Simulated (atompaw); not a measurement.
## Building the PAW (atompaw) potential for boron (PBEsol, scalar-relativistic).

The input file (atompaw 4.2.0.5):

```
B 5
GGA-PBESOL scalarrelativistic loggrid 1500 logderivrange -3 5 201
2 2 0 0 0 0
2 0 1.75
2 1 1.25
0 0 0
c
v
v
2
3.00 2.85 2.00 2.45
y
0.7
n
y
2.95
n
y
-0.05
n
bloechl sinc
bessel
PWSCFOUT
UPFDX 0.0125d0 UPFXMIN -7.d0 UPFZMESH 5.d0
END
```

Command:

```bash
atompaw < B.input > B.log
```

The program printed (summary file):

```
Completed calculations for B (AE)

 Exchange-correlation type: GGA, Perdew-Burke-Ernzerhof modified (PBEsol)

 Radial integration grid is logarithmic
 r0 =   1.4561695E-03 h =   7.2808477E-03   n =      1500 rmax =   8.0000000E+01

 Scalar relativistic calculation

 AEatom converged in  24 iterations
   nz     =   5.00
   delta  =       8.321529964186E-17

 All Electron Orbital energies:
  n  l      occupancy      energy
  1  0      2.0000000E+00 -1.3218754E+01
  2  0      1.7500000E+00 -6.9764269E-01
  2  1      1.2500000E+00 -2.7037311E-01

 Total energy
   Total                    :      -48.83270683629394

 ---
 Completed calculations for B (SC)

 Exchange-correlation type: GGA, Perdew-Burke-Ernzerhof modified (PBEsol)

 Radial integration grid is logarithmic
 r0 =   1.4561695E-03 h =   7.2808477E-03   n =      1500 rmax =   8.0000000E+01

 Scalar relativistic calculation

 SCatom converged in   1 iterations
   nz     =   5.00
   delta  =       5.260354772022E-19

 Valence Electron Orbital energies:
  n  l      occupancy      energy
   2  0      1.7500000E+00 -6.9764269E-01
   2  1      1.2500000E+00 -2.7037311E-01

 Total energy
   Total                    :      -48.83270683633508
   Valence                  :      -10.58010737120660

 PAW parameters:
       lmax =            2
         rc =    3.0197718083114879
        irc =         1050
   rc_shape =    2.8488219695642281
    rc_vloc =    2.0081442212732030
    rc_core =    2.4625772971617987
   Vloc: truncated form - Vps(r)=A.sin(qr)/r for r<rc
   Projector type: Bloechl + Gram-Schmidt ortho.
   Sinc^2 compensation charge shape zeroed at   2.8488E+00

 Number of basis functions     5
 No.   n  nodes  l      Energy         Cp coeff         Occ
  1    2    1    0   -0.6976427E+00 -0.8726966E-01  0.1750000E+01
  2  999    2    0    0.7000000E+00 -0.6070825E+00  0.0000000E+00
  3    2    0    1   -0.2703731E+00  0.1824420E+01  0.1250000E+01
  4  999    1    1    0.2950000E+01  0.4116349E+01  0.0000000E+00
  5  999    0    2   -0.5000000E-01  0.3640655E+00  0.0000000E+00

 Eigenvalues of overlap operator (in the basis of projectors):
    1        1.50825022E-01
    2        3.43508852E-01
    3        1.16437264E+00
    4        4.33556797E+00
    5        6.63754059E+00

 Orbital leakage outside PAW augmentation regions
   orb  is_core?  %out_of_sphere
   1 0    T           0.00
   2 0    F          11.44
   2 1    F          22.83

 Summary of PAW energies
   Total valence energy     :    -10.58010791887221
   Smooth energy            :      0.77310174704873
   One center               :    -11.35320966592094
   Smooth kinetic           :      2.12771197947379
   Vloc energy              :     -0.14136251851847
   Smooth exch-corr         :     -1.54464132398062
   One-center xc            :     -5.73977953951525
```

The run took about 1.8 s on one core of a shared server CPU.
